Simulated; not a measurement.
Q: Valence configurations of At. Calculated with a radial shooting solver on a logarithmic mesh with Libxc functionals: Dirac Kohn-Sham, PBE, spin-unpolarised, spherical densities, point nucleus; open shells fill j = l - 1/2 first. Order these by energy: [Xe] 4f14 5d9 6s2 6p6; [Xe] 4f14 5d10 6s1 6p6; [Hg] 6p5; [Xe] 4f14 5d9.5 6s2 6p5.5; [Xe] 4f14 5d10 6s1.5 6p5.5.

A: From the lowest, in eV above it: [Hg] 6p5 0.000; [Xe] 4f14 5d10 6s1.5 6p5.5 6.696; [Xe] 4f14 5d10 6s1 6p6 13.494; [Xe] 4f14 5d9.5 6s2 6p5.5 16.341; [Xe] 4f14 5d9 6s2 6p6 33.605. NIST lists [Hg] 6p5 as the ground configuration; this level of theory agrees among the configurations tried. The energies are those of spherical spin-averaged densities, not of single terms.

Time and hardware: 5 timed runs behind this took 0.28 to 0.32 s of wall time each (median 0.32 s), on one thread (processor not recorded).
